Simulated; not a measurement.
Single points on C5H4Cl3FTi⁺, that is Ti(C5H4F)Cl3 with one electron fewer.

```yaml
crystal:
  periodic: [false, false, false]
  atoms:
    - {symbol: Ti, position_ang: [-0.026369, 0.063971, -1.256777]}
    - {symbol: C, position_ang: [0.470799, -1.099227, 0.814252]}
    - {symbol: F, position_ang: [0.991807, -2.320817, 0.820996]}
    - {symbol: C, position_ang: [1.220466, 0.108640, 0.784343]}
    - {symbol: C, position_ang: [0.274464, 1.176880, 0.774749]}
    - {symbol: C, position_ang: [-1.038776, 0.616412, 0.785877]}
    - {symbol: C, position_ang: [-0.921856, -0.803613, 0.793059]}
    - {symbol: H, position_ang: [2.311907, 0.184797, 0.751523]}
    - {symbol: H, position_ang: [0.516486, 2.244699, 0.719648]}
    - {symbol: H, position_ang: [-1.977498, 1.179802, 0.740613]}
    - {symbol: H, position_ang: [-1.731382, -1.539999, 0.762459]}
    - {symbol: Cl, position_ang: [1.980691, 0.046221, -2.191742]}
    - {symbol: Cl, position_ang: [-1.030570, 1.828992, -2.139892]}
    - {symbol: Cl, position_ang: [-1.040160, -1.686767, -2.159106]}
basis:
  gaussian: {orbitals: def2-TZVP}
total_charge: 1
magnetization: {spin_polarized: true, initial_magnetization: 1}
hamiltonian: {xc: pbe0, dispersion: d4}
scf: {omitted_lower_state_checks: [starts]}
output: {orbitals: {seedname: orbitals}}
```

The file start.molden holds the orbitals of an earlier run on this structure, at another level or in another basis.

```sh
$ dft run in.yaml --threads 4 --pin off --events-out ev --progress --plain --max-ram 6963MiB
```

Output, abridged:

```
Functional definition: PBE0
2502 factors; their error is unknown
mean field evaluation 1: about -68606.5614 eV, gradient 5.8e1 eV
mean field evaluation 2: about -68560.8711 eV, gradient 1.1e2 eV
mean field evaluation 4: about -68617.0482 eV, gradient 4.3e1 eV
mean field evaluation 8: about -68624.0137 eV, gradient 1.3e0 eV
mean field evaluation 16: about -68624.0806 eV, gradient 1.5e-1 eV
mean field evaluation 32: about -68624.3131 eV, gradient 2.4e-3 eV
mean field -68624.31308604 eV, -2521.8969906817 hartree, gradient 8.1e-6 eV, S^2 0.762584; 0 other end points of the search recorded, 0 dependent functions left out
reference -68624.31312475 eV, -2521.8969921044 hartree; 58, 57 occupied and 308, 309 virtual orbitals, 2502 factors
Total energy: -68624.77702573 eV, -2521.9140401510 hartree
Checks for a lower state left out: starts
```

It took 4 min on 4 threads of Arm Neoverse V1 on a shared host, peak host memory 2.7 GiB.

The first input with `gaussian: {orbitals: def2-TZVP, initial_orbitals: start.molden}`, `hamiltonian: {xc: pbe, dispersion: d4}` (abridged; 25 s):

```
Functional definition: PBE
mean field evaluation 16: about -68621.2725 eV, gradient 5.4e-6 eV
mean field -68621.27251716 eV, -2521.7852518366 hartree, gradient 5.4e-6 eV, S^2 0.753682
Total energy: -68621.80550265 eV, -2521.8048386922 hartree
Checks for a lower state left out: starts
```

As the first input, with `gaussian: {orbitals: def2-TZVP, initial_orbitals: start.molden}`, `hamiltonian: {xc: hf}` (abridged; 4 min):

```
Functional definition: HF
mean field -68518.57604072 eV, -2518.0112259375 hartree, gradient 6.8e-6 eV, S^2 0.848546
Total energy: -68518.57604072 eV, -2518.0112259375 hartree
Checks for a lower state left out: starts
```

Geometry: PBE-D4/def2-SVP, that of the neutral singlet.

At PBE-D4/def2-TZVP the gap within one spin of the charge 1 doublet nearly closes, so an electron or hole may be smeared out by delocalisation error.
